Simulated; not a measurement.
Single points on SiH2Me(NHEt) (C3H11NSi).

```yaml
crystal:
  periodic: [false, false, false]
  atoms:
    - {symbol: C, position_ang: [-0.035648, 2.745199, -0.536162]}
    - {symbol: C, position_ang: [0.229516, -1.572582, -0.401859]}
    - {symbol: C, position_ang: [-0.480048, -2.310483, 0.731716]}
    - {symbol: N, position_ang: [-0.176181, -0.186181, -0.571946]}
    - {symbol: Si, position_ang: [0.516601, 1.155237, 0.288375]}
    - {symbol: H, position_ang: [0.160889, 1.245040, 1.750376]}
    - {symbol: H, position_ang: [2.002412, 0.981244, 0.227824]}
    - {symbol: H, position_ang: [0.406456, 3.621001, -0.034512]}
    - {symbol: H, position_ang: [-1.131619, 2.857497, -0.485166]}
    - {symbol: H, position_ang: [0.260944, 2.766144, -1.596741]}
    - {symbol: H, position_ang: [-1.144903, -0.093441, -0.870747]}
    - {symbol: H, position_ang: [0.074898, -2.120754, -1.351097]}
    - {symbol: H, position_ang: [1.320412, -1.587280, -0.225592]}
    - {symbol: H, position_ang: [-0.292833, -1.820315, 1.701173]}
    - {symbol: H, position_ang: [-0.139521, -3.356650, 0.804521]}
    - {symbol: H, position_ang: [-1.571375, -2.323684, 0.569837]}
basis:
  gaussian: {orbitals: def2-TZVP, initial_orbitals: start.molden}
correlation: {method: mp2}
scf: {omitted_lower_state_checks: [starts]}
output: {orbitals: {seedname: orbitals}}
```

The file start.molden holds the orbitals of an earlier run on this structure, at another level or in another basis.

```sh
$ dft run in.yaml --threads 4 --pin off --events-out ev --progress --plain --max-ram 4787MiB
```

It prints (some lines left out):

```
Functional definition: HF
1557 factors; integrals over basis functions are off by at most 1.3e-3 eV
mean field evaluation 1: about -12611.3356 eV, gradient 2.8e1 eV
mean field evaluation 2: about -12612.1125 eV, gradient 8.0e-1 eV
mean field evaluation 4: about -12612.3343 eV, gradient 4.8e-3 eV
mean field evaluation 8: about -12612.3343 eV, gradient 1.5e-6 eV
mean field -12612.33429982 eV, -463.4947365710 hartree, gradient 2.1e-6 eV, S^2 0.000000; 0 other end points of the search recorded, 0 dependent functions left out
9 core orbitals not correlated: weight in the atoms' cores, before any rotation towards them, 1.000 or more for the frozen orbitals, at most 0.000 for the correlated occupied ones
reference -12612.33429982 eV, -463.4947365710 hartree; 16, 16 occupied and 202, 202 virtual orbitals, 1557 factors
second order -22.92102108 eV of doubles, -0.00000000 eV of singles
Total energy: -12635.25532089 eV, -464.3370685591 hartree
Checks for a lower state left out: starts
```

It took 2.5 s on 4 threads of Intel Xeon on a shared host.

As the first input, with `hamiltonian: {xc: lda}` and without the key `correlation` (abridged; 1.1 s):

```
Functional definition: SPW92
mean field -12585.44755379 eV, -462.5066668791 hartree, gradient 2.2e-5 eV, S^2 0.000000
Total energy: -12585.44760126 eV, -462.5066686237 hartree
Checks for a lower state left out: starts
```

The first input with `gaussian: {orbitals: def2-SVP, initial_orbitals: start.molden}`, `hamiltonian: {xc: pbe0, dispersion: d4}` and without the key `correlation` (abridged; 1.2 s):

```
Functional definition: PBE0
mean field -12643.83867986 eV, -464.6525011833 hartree, gradient 1.8e-5 eV, S^2 0.000000
Total energy: -12644.10085361 eV, -464.6621358907 hartree
Checks for a lower state left out: starts
```

Geometry: r2SCAN-D4/def2-SVP.

Correlated methods freeze 9 core orbitals.
